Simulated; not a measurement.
Reactions of C$_{3}$H$_{4}$OSi (`O=C=C=C[SiH3]`).

Isolated molecules relaxed with PBE0-D4/def2-TZVP; ΔE leaves out vibrations. CCSD(T)/CBS is the MP2 limit (def2-TZVPP, def2-QZVPP) plus CCSD(T) − MP2 in def2-TZVPP, frozen cores. DFT in def2-TZVPP. B3LYP here is the variant with VWN-RPA as its local correlation; programs differ in this. For Sc, Se outer-core shells are correlated without core-valence functions, which leaves a few kJ/mol of doubt a bond. Scalar relativity is left out up to krypton. One conformer a species, not always the lowest.

| reaction | ωB97X-V (kJ/mol) | B3LYP-D4 (kJ/mol) | CCSD/CBS(def2) (kJ/mol) | MP2/CBS(def2) (kJ/mol) | CCSD(T)/CBS(def2) (kJ/mol) |
| --- | --- | --- | --- | --- | --- |
| `O=C=C=C[SiH3]` + `CO[Si](O)(O)O` → `CO[Si](O)(O)O[SiH3]` + `C=C=C=O` | -112 | -115 | -115 | -111 | -111 |
| `O=C=C=C[SiH3]` + `C[SiH](N)O` → `C[Si](N)(O)[SiH3]` + `C=C=C=O` | 4 | 4 | 9 | 15 | 8 |
| `O=C=C=C[SiH3]` + `O[SiH2]N[SiH3]` → `[SiH3]N[SiH2]O[SiH3]` + `C=C=C=O` | -106 | -108 | -109 | -106 | -106 |
| `O=C=C=C[SiH3]` + `O[SiH](F)[SeH]` → `F[SiH]([SeH])O[SiH3]` + `C=C=C=O` | -100 | -102 | -105 | -102 | -101 |
| `O=C=C=C[SiH3]` + CH₃NH₂ → `CN[SiH3]` + `C=C=C=O` | -46 | -45 | -46 | -45 | -44 |
| `O=C=C=C[SiH3]` + `[NH2][Sc]([OH])[O][SiH3]` → `[NH2][Sc]([O][SiH3])[O][SiH3]` + `C=C=C=O` | -110 | -112 | -116 | -113 | -113 |

Largest T1 diagnostic: 0.018, for `C=C=C=O`.

Wall times of runs on species here (6 to 15 atoms): PBE0-D4/def2-TZVPP single point (14 runs), 1.1 to 6.5 s each on 2 to 4 threads, plus one NVIDIA H100 GPU for 5 of the runs; PBE0-D4/def2-TZVP vibrational analysis (10 runs), 25 s to 3.2 min each on 2 to 4 threads, plus one NVIDIA H100 GPU for 2 of the runs. They ran on various AMD EPYC, Arm Neoverse and Intel Xeon processors (where recorded). Some hosts and some GPUs were shared, and the program was a development build.
